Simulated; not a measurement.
# Nudged elastic band run: CH₄ClFGe

input.yaml

```yaml
crystal:
  periodic: [false, false, false]
  atoms:
    - { symbol: Ge, position_ang: [0.278677, -0.069463, 0.002159] }
    - { symbol: Cl, position_ang: [0.857614, -0.34223, 2.07366] }
    - { symbol: H, position_ang: [1.536276, 0.265647, -0.813879] }
    - { symbol: F, position_ang: [-0.726826, 1.357544, -0.035305] }
    - { symbol: C, position_ang: [-0.80878, -1.57213, -0.566516] }
    - { symbol: H, position_ang: [-1.650765, -1.690638, 0.130038] }
    - { symbol: H, position_ang: [-1.196186, -1.390408, -1.580044] }
    - { symbol: H, position_ang: [-0.206809, -2.49252, -0.564313] }
basis:
  gaussian: { orbitals: def2-SVP }
hamiltonian:
  xc: b3lyp
  dispersion: d4
neb:
  order_check: false
  images: 5
  f_tol: 0.05
  max_iterations: 60
  final_atoms:
    - { symbol: Ge, position_ang: [0.55097888, -0.26606123, -1.21726875] }
    - { symbol: Cl, position_ang: [1.39787558, -0.20970475, 1.67698961] }
    - { symbol: H, position_ang: [0.55462201, 0.68411052, 1.21878764] }
    - { symbol: F, position_ang: [-0.25985588, 1.11901883, -0.35181157] }
    - { symbol: C, position_ang: [-0.83442534, -1.62178769, -0.72175735] }
    - { symbol: H, position_ang: [-1.36441299, -1.34461661, 0.20177455] }
    - { symbol: H, position_ang: [-1.57040582, -1.66945355, -1.5468226] }
    - { symbol: H, position_ang: [-0.39117544, -2.62570352, -0.61409152] }
  initial_path:
    images:
      - { positions_ang: [[0.278677, -0.069463, 0.002159], [0.857614, -0.34223, 2.07366], [1.536276, 0.265647, -0.813879], [-0.726826, 1.357544, -0.035305], [-0.80878, -1.57213, -0.566516], [-1.650765, -1.690638, 0.130038], [-1.196186, -1.390408, -1.580044], [-0.206809, -2.49252, -0.564313]] }
      - { positions_ang: [[0.18898914, -0.04690969, -0.0005931], [1.02176254, -0.22847568, 2.05199294], [1.607377, 0.16894009, -0.48246199], [-0.73776921, 1.36319194, -0.21777829], [-0.85015602, -1.57956808, -0.59354853], [-1.58173437, -1.82399246, 0.1546275], [-1.35920197, -1.3597553, -1.5227741], [-0.20606612, -2.42762882, -0.74366443]] }
      - { positions_ang: [[0.09930129, -0.02435637, -0.00334519], [1.18591108, -0.11472136, 2.03032588], [1.67847801, 0.07223318, -0.15104498], [-0.74871243, 1.36883988, -0.40025159], [-0.89153204, -1.58700617, -0.62058107], [-1.51270374, -1.95734691, 0.179217], [-1.52221793, -1.32910261, -1.46550419], [-0.20532324, -2.36273763, -0.92301586]] }
      - { positions_ang: [[0.00961343, -0.00180306, -0.00609729], [1.35005963, -0.00096704, 2.00865882], [1.74957901, -0.02447374, 0.18037203], [-0.75965564, 1.37448782, -0.58272488], [-0.93290805, -1.59444425, -0.6476136], [-1.44367311, -2.09070137, 0.2038065], [-1.6852339, -1.29844991, -1.40823429], [-0.20458037, -2.29784645, -1.10236728]] }
      - { positions_ang: [[0.19006858, -0.08988912, -0.40982111], [1.36599828, -0.07054628, 1.89810242], [1.35126001, 0.21172102, 0.52651057], [-0.59305572, 1.28933149, -0.50575378], [-0.90008048, -1.60355873, -0.67232819], [-1.41725307, -1.84200645, 0.20312918], [-1.64695788, -1.42211779, -1.45443039], [-0.26677873, -2.40713214, -0.9396087]] }
      - { positions_ang: [[0.37052373, -0.17797518, -0.81354493], [1.38193693, -0.14012552, 1.78754601], [0.95294101, 0.44791577, 0.8726491], [-0.4264558, 1.20417516, -0.42878267], [-0.86725291, -1.61267321, -0.69704277], [-1.39083303, -1.59331153, 0.20245186], [-1.60868185, -1.54578567, -1.50062649], [-0.32897708, -2.51641783, -0.77685011]] }
      - { positions_ang: [[0.55097888, -0.26606123, -1.21726875], [1.39787558, -0.20970475, 1.67698961], [0.55462201, 0.68411052, 1.21878764], [-0.25985588, 1.11901883, -0.35181157], [-0.83442534, -1.62178769, -0.72175735], [-1.36441299, -1.34461661, 0.20177455], [-1.57040582, -1.66945355, -1.5468226], [-0.39117544, -2.62570352, -0.61409152]] }
```

Run as:

```bash
$ dft run input.yaml --threads 2 --pin off --max-ram 3072MiB --backend cpu --events-out ev --progress --plain --runs-dir out
```

Output, in part (warnings, iteration lines, the closing report on the highest movable image, with atoms numbered from 0):

```
NEB end point (image 0): max|allowed force component| = 1.070e-2 eV/Å (the criterion of neb.relax_end_points is 1.000e-2)
NEB end point (image 6): max|allowed force component| = 1.051e-2 eV/Å (the criterion of neb.relax_end_points is 1.000e-2)
NEB iter   1: max|band force component| = 5.865e0 eV/Å  barrier→ = 3.6885 eV  barrier← = 2.2030 eV  Δτ_max = 0.2000 Å  (186 SCF iters)
NEB iter   2: max|band force component| = 3.086e0 eV/Å  barrier→ = 2.3904 eV  barrier← = 0.9049 eV  Δτ_max = 0.2000 Å  (156 SCF iters)
NEB iter   3: max|band force component| = 1.321e0 eV/Å  barrier→ = 2.1735 eV  barrier← = 0.6880 eV  Δτ_max = 0.1994 Å  (148 SCF iters)
NEB iter   4: max|band force component| = 8.202e-1 eV/Å  barrier→ = 2.1746 eV  barrier← = 0.6890 eV  Δτ_max = 0.2000 Å  (147 SCF iters)
NEB iter   5: max|band force component| = 9.215e-1 eV/Å  barrier→ = 2.3546 eV  barrier← = 0.8690 eV  Δτ_max = 0.1001 Å  (151 SCF iters)
NEB iter   6: max|band force component| = 1.092e0 eV/Å  barrier→ = 2.2621 eV  barrier← = 0.7766 eV  Δτ_max = 0.0498 Å  (149 SCF iters)
NEB iter   7: max|band force component| = 1.014e0 eV/Å  barrier→ = 2.1802 eV  barrier← = 0.6946 eV  Δτ_max = 0.0994 Å  (142 SCF iters)
NEB iter   8: max|band force component| = 9.419e-1 eV/Å  barrier→ = 2.0395 eV  barrier← = 0.5540 eV  Δτ_max = 0.0991 Å  (147 SCF iters)
NEB iter   9: max|band force component| = 8.928e-1 eV/Å  barrier→ = 1.9863 eV  barrier← = 0.5008 eV  Δτ_max = 0.0996 Å  (143 SCF iters)
NEB iter  10: max|band force component| = 1.314e0 eV/Å  barrier→ = 2.0483 eV  barrier← = 0.5627 eV  CI = image 2  Δτ_max = 0.2000 Å  (144 SCF iters)
NEB iter  11: max|band force component| = 4.923e-1 eV/Å  barrier→ = 2.2730 eV  barrier← = 0.7874 eV  CI = image 2  Δτ_max = 0.1912 Å  (146 SCF iters)
NEB iter  12: max|band force component| = 3.864e-1 eV/Å  barrier→ = 2.2657 eV  barrier← = 0.7802 eV  CI = image 2  Δτ_max = 0.0837 Å  (141 SCF iters)
NEB iter  13: max|band force component| = 2.497e-1 eV/Å  barrier→ = 2.2562 eV  barrier← = 0.7707 eV  CI = image 2  Δτ_max = 0.0390 Å  (139 SCF iters)
NEB iter  14: max|band force component| = 1.829e-1 eV/Å  barrier→ = 2.2533 eV  barrier← = 0.7678 eV  CI = image 2  Δτ_max = 0.0354 Å  (133 SCF iters)
NEB iter  15: max|band force component| = 1.247e-1 eV/Å  barrier→ = 2.2515 eV  barrier← = 0.7660 eV  CI = image 2  Δτ_max = 0.0990 Å  (142 SCF iters)
NEB iter  16: max|band force component| = 1.410e-1 eV/Å  barrier→ = 2.2480 eV  barrier← = 0.7625 eV  CI = image 2  Δτ_max = 0.0497 Å  (136 SCF iters)
NEB iter  17: max|band force component| = 1.290e-1 eV/Å  barrier→ = 2.2458 eV  barrier← = 0.7603 eV  CI = image 2  Δτ_max = 0.0504 Å  (136 SCF iters)
NEB iter  18: max|band force component| = 1.148e-1 eV/Å  barrier→ = 2.2438 eV  barrier← = 0.7583 eV  CI = image 2  Δτ_max = 0.0496 Å  (136 SCF iters)
NEB iter  19: max|band force component| = 8.567e-2 eV/Å  barrier→ = 2.2423 eV  barrier← = 0.7568 eV  CI = image 2  Δτ_max = 0.0497 Å  (137 SCF iters)
NEB iter  20: max|band force component| = 5.720e-2 eV/Å  barrier→ = 2.2414 eV  barrier← = 0.7558 eV  CI = image 2  Δτ_max = 0.0496 Å  (137 SCF iters)
NEB iter  21: max|band force component| = 3.872e-2 eV/Å  barrier→ = 2.2410 eV  barrier← = 0.7554 eV  CI = image 2  Δτ_max = 0.0000 Å  (272 SCF iters)
Total energy: -72848.09480068 eV, -2677.1181057127 hartree
Atom 0 at     0.228125     0.044128    -0.532986 Å, force     0.004650     0.003260    -0.018935 eV/Å
Atom 1 at     1.324182    -0.383438     1.771783 Å, force    -0.007925     0.000798     0.014416 eV/Å
Atom 2 at     1.677140     0.213750     0.243161 Å, force    -0.000877    -0.001848    -0.014621 eV/Å
Atom 3 at    -0.933658     1.316453    -0.197974 Å, force     0.002056    -0.009287     0.010603 eV/Å
Atom 4 at    -0.894684    -1.564637    -0.646925 Å, force     0.013429     0.019057     0.006766 eV/Å
Atom 5 at    -1.605633    -1.539019     0.192111 Å, force    -0.005834    -0.010171    -0.002907 eV/Å
Atom 6 at    -1.448250    -1.558971    -1.598320 Å, force     0.000137    -0.000220     0.001350 eV/Å
Atom 7 at    -0.264021    -2.462465    -0.585051 Å, force    -0.005637    -0.001588     0.003329 eV/Å
Dipole moment:    -0.014435    -0.366851    -0.524945 e Å
```

It converged. Neighbouring images differ by up to 1.5 eV, so the band resolves the path poorly. A vibrational analysis at the climbing image gives one clearly imaginary mode, 898i cm⁻¹: a first-order saddle point. The orbitals stay closed-shell, which can raise the energy where a bond breaks towards radicals; this wasn't checked here.

Final band (atoms are numbered from 1 in the order of the input):

```tsv
image	path coordinate (Å)	energy (eV)	Ge1–Cl2 (Å)	Ge1–H3 (Å)	Cl2–H3 (Å)
0	0.00	0.00	2.17	1.54	3.03
1	0.74	0.71	2.24	1.51	2.41
2	1.48	2.24	2.59	1.65	1.68
3	2.35	1.72	3.00	2.64	1.30
4	3.22	1.64	3.00	3.26	1.29
5	4.09	1.58	3.04	3.05	1.29
6	4.96	1.49	3.02	2.61	1.31
```

The run took 7.6 min on 2 threads of Arm Neoverse N1, on a shared host, peak memory 0.23 GiB.
